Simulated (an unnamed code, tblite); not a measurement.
Cost and result up the ladder for GeCl(vinyl)3 (C6H9ClGe) (17 atoms). Total charge 0; singlet. Geometry: B3LYP-D4/def2-SVP.

Cartesian coordinates in Å:
```
Ge 0.005 0.001 0.005
Cl -0.902 0.211 -1.986
C 1.378 -1.372 -0.134
C 1.662 -2.034 -1.260
H 1.941 -1.600 0.781
H 1.123 -1.837 -2.193
H 2.444 -2.801 -1.298
C -1.418 -0.521 1.228
C -2.689 -0.710 0.860
H -1.134 -0.664 2.280
H -3.010 -0.577 -0.179
H -3.461 -1.005 1.580
C 0.761 1.734 0.474
C 0.694 2.815 -0.308
H 1.268 1.802 1.446
H 0.200 2.786 -1.286
H 1.137 3.772 -0.009
```

The unnamed code on 4 threads of Intel Xeon on a shared host. Times are rough, summed over both states, and most runs start from the orbitals of an earlier one. r2SCAN0-D4/def2-TZVP serves as the yardstick here, not as an exact answer. The other state is a doublet.

The xTB rows come from tblite.

Run but left out: PBE-D4/def2-TZVP (charge +1 doublet: an occupied level 0.04 eV above an empty one).

Raw xTB energies of ions are shifted by several eV.

```tsv
level	functions	wall time	vertical IE (eV)	difference from r2SCAN0-D4/def2-TZVP (eV)
GFN2-xTB	51	-	13.13	3.56
GFN1-xTB	60	-	14.00	4.43
PBE0-D4/def2-TZVP	325	2.4 min	9.52	-0.04
r2SCAN0-D4/def2-TZVP	325	2.7 min	9.57	0.00
```
